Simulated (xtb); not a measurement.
ClSr, doublet, geometry from GFN2-xTB (such geometries of metal compounds can be far from the true shape) (the spin is typed, not shown lowest).

Input for xtb:
```
$ xtb mol.xyz --gfn 1 --uhf 1 --alpb dmso --json

# file mol.xyz
2

Sr    -0.00000000    -0.00000000    -0.76220135
Cl     0.00000000     0.00000000     1.70374419
```

### Question
What partial charges in atom order does GFN1-xTB with ALPB(dmso) (xtb 6.7.1) give?

### Answer
Sr1 0.66, Cl2 -0.66

### Question
What is the computed dipole moment (GFN1-xTB with ALPB(dmso))?

### Answer
9.74 D

### Question
Estimate the total energy that GFN1-xTB with ALPB(dmso) returns for this input.

### Answer
-4.9203 Eh
